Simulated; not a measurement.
`C[O][Ga]([CH3])[SH]` and `C[O][Ga]([CH3])[NH2]` differ in one atom or group.

PBE0-D4/def2-TZVP geometries, multiplicity 1. Each molecule was computed in one conformer, which needn't be the lowest.

Scalar relativity is left out up to krypton.

```json
{"property": "HOMO–LUMO gap (B3LYP/def2-TZVPP) / eV", "`C[O][Ga]([CH3])[SH]`": "6.47"}
{"property": "LUMO energy (ωB97M-V/def2-TZVPP) / eV", "`C[O][Ga]([CH3])[SH]`": "1.31"}
{"property": "HOMO–LUMO gap (ωB97M-V/def2-TZVPP) / eV", "`C[O][Ga]([CH3])[SH]`": "10.88"}
{"property": "size of the dipole moment (ωB97M-V/def2-TZVPP) / D", "`C[O][Ga]([CH3])[SH]`": "2.19"}
{"property": "LUMO energy (PBE/def2-TZVPP) / eV", "`C[O][Ga]([CH3])[SH]`": "-1.15"}
{"property": "HOMO energy (ωB97M-V/def2-TZVPP) / eV", "`C[O][Ga]([CH3])[SH]`": "-9.57"}
```

Problem. What does the change do to each property? (An estimate is asked.)

Solution. The program gave:
```
                                          property  `C[O][Ga]([CH3])[NH2]`  shift
             HOMO–LUMO gap (B3LYP/def2-TZVPP) / eV                    6.76   0.29
             LUMO energy (ωB97M-V/def2-TZVPP) / eV                    1.73   0.42
           HOMO–LUMO gap (ωB97M-V/def2-TZVPP) / eV                   11.26   0.38
size of the dipole moment (ωB97M-V/def2-TZVPP) / D                    1.80  -0.39
                 LUMO energy (PBE/def2-TZVPP) / eV                   -0.64   0.51
             HOMO energy (ωB97M-V/def2-TZVPP) / eV                   -9.53   0.04
```

With PBE0 the HOMO rises by 0.23 eV and the LUMO rises by 0.58 eV, so the gap widens by about 0.35 eV. PBE moves the HOMO by 0.36 eV and ωB97M-V by 0.04 eV. Dipoles are sizes alone; their direction can turn.

B3LYP here is the variant with VWN-RPA as its local correlation; programs differ in this.

Positive LUMOs are unbound, so they and the gaps depend on the basis.

Wall times of runs on species here (12 to 13 atoms): B97M-V/def2-TZVPP single point (2 runs), 4 to 16 s each; PBE0-D4/def2-TZVPP single point (2 runs), 3.2 to 18 s each; wB97M-V/def2-TZVPP single point (2 runs), 11 to 22 s each; PBE0-D4/def2-TZVP relaxation (2 runs), 37 to 48 s each; PBE0-D4/def2-TZVP vibrational analysis (2 runs), 3.2 to 3.4 min each. They ran on one NVIDIA H100 GPU, with 2 threads of AMD EPYC 7R13 (where recorded). Some hosts and some GPUs were shared, so the times are rough. The program was a development build.
